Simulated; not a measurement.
Born–Oppenheimer molecular dynamics of FH₇SSi₂ (11 atoms, charge 0, multiplicity 1). It starts at the highest image of a converged band, a first-order saddle point between two minima.

All numbers below come from RKS r2SCANh-D4/6-31G* in the program.

| Quantity | Value |
| --- | --- |
| ensemble | NVE (velocity Verlet) |
| time step | 0.5 fs |
| steps asked | 158 |
| starting velocities drawn for | 300 K |
| seed | 11099 |

First frame:

```xyz
11
Properties=species:S:1:pos:R:3
Si -0.699 -0.030 -0.666
F -0.073 -1.699 0.085
H -0.737 1.216 -1.513
H -1.967 -0.691 -1.053
Si -0.275 0.794 1.474
H 0.863 -1.678 -0.817
S 1.186 -0.800 -1.995
H -0.820 -0.091 2.534
H 1.210 0.812 1.629
H -0.766 2.185 1.681
H 2.078 -0.018 -1.359
```

Question: What does the run give?

Answer: The run went to its last step.

```json
{
 "steps done": "158",
 "time covered": "79 fs",
 "mean temperature over the second half": "899 K",
 "spread of the potential energy over the second half": "15.4 meV per atom",
 "mean potential energy of the second half above the start": "-63.3 meV per atom"
}
```

The conserved energy stayed within 0.14 meV per atom of its start (net change -0.0039 meV per atom), so the integration is sound. The kinetic energy rose, since the run started high on the potential surface and went downhill. It ends in pieces (FH + H6SSi2), so much of that is their flight and rotation, not heat. A run of 0.079 ps of so small a system gives no equilibrium averages. The orbitals stay closed-shell, which can raise the energy where a bond breaks towards radicals; this wasn't checked here.

Question: What happens to the structure?

Answer: Between its relaxed ends the band would form Si1–S7, F2–H6 and break Si1–F2, H6–S7. These pairs go: Si1–S7 2.43 → 2.07 Å, F2–H6 1.30 → 0.95 Å, Si1–F2 1.93 → 3.49 Å, H6–S7 1.50 → 2.77 Å. In the last frame they stand as after the step (other bonds may differ from the relaxed reactants and products). It ends as FH + H6SSi2. Pairs count as bonded within 1.25 times the sum of covalent radii (0.12 Å more for H–H). The details hang on the random start.

Question: How do temperature and energy run in time?

Answer: 
| time (fs) | T (K) | potential energy less start (eV) | conserved less start (meV/atom) |
| --- | --- | --- | --- |
| 0 | 300 | 0.000 | 0.00 |
| 3.5 | 181 | 0.140 | 0.11 |
| 7 | 165 | 0.157 | 0.04 |
| 10.5 | 119 | 0.212 | 0.10 |
| 14 | 209 | 0.106 | 0.04 |
| 17.5 | 181 | 0.139 | 0.07 |
| 21 | 185 | 0.135 | 0.04 |
| 24.5 | 181 | 0.140 | 0.09 |
| 28 | 300 | 0.001 | 0.05 |
| 31.5 | 365 | -0.074 | 0.07 |
| 35 | 436 | -0.158 | 0.04 |
| 38.5 | 495 | -0.226 | 0.03 |
| 42 | 575 | -0.319 | 0.09 |
| 45.5 | 750 | -0.523 | 0.05 |
| 49 | 903 | -0.702 | 0.00 |
| 52.5 | 1003 | -0.818 | 0.04 |
| 56 | 999 | -0.811 | 0.13 |
| 59.5 | 1048 | -0.869 | 0.04 |
| 63 | 992 | -0.805 | 0.01 |
| 66.5 | 995 | -0.810 | -0.07 |
| 70 | 870 | -0.662 | 0.11 |
| 73.5 | 925 | -0.726 | 0.09 |
| 77 | 910 | -0.708 | 0.13 |

The run took 10 min on 2 threads of Intel(R) Xeon(R) Platinum 8259CL CPU @ 2.50GHz (Skylake/Cascade Lake) (shared host), peak memory 0.22 GiB.
